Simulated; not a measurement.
All-electron atom: Pa40+ in [Kr] 4d10 4f5. All-electron calculation, Dirac Kohn-Sham, PBE, spin-unpolarised, spherical densities, finite nucleus; open shells fill j = l - 1/2 first; Fermi nuclear charge, rms radius 5.6995 fm. Program: a radial shooting solver on a logarithmic mesh with Libxc functionals.

Radial electron density D(r) = 4 pi r^2 rho(r):

| r (bohr) | D(r) (e/bohr) |
|---|---|
| 0.0007009 | 13.32 |
| 0.000891 | 18.51 |
| 0.001133 | 25.44 |
| 0.001452 | 34.85 |
| 0.001845 | 46.50 |
| 0.002346 | 60.83 |
| 0.002982 | 77.60 |
| 0.003791 | 95.94 |
| 0.004819 | 114.1 |
| 0.006127 | 129.3 |
| 0.007788 | 138.6 |
| 0.009981 | 139.4 |
| 0.01269 | 132.8 |
| 0.01613 | 124.6 |
| 0.0205 | 124.3 |
| 0.02607 | 138.6 |
| 0.03314 | 161.9 |
| 0.04212 | 175.5 |
| 0.05355 | 165.1 |
| 0.06862 | 144.4 |
| 0.08724 | 146.7 |
| 0.1109 | 165.3 |
| 0.141 | 151.8 |
| 0.1792 | 104.3 |
| 0.2278 | 84.72 |
| 0.2896 | 95.29 |
| 0.3682 | 76.38 |
| 0.4718 | 31.40 |
| 0.5998 | 6.303 |
| 0.7625 | 0.5366 |
| 0.9694 | 0.01609 |

D(r) has 4 maxima, at r = 0.00899, 0.0428, 0.117, 0.294 bohr, and minima at 0.0183, 0.0761, 0.222 bohr, inside which lie 2.06, 11.01, 29.99 electrons.

Run time: the calculation behind this took 0.12 s on one thread (processor not recorded).
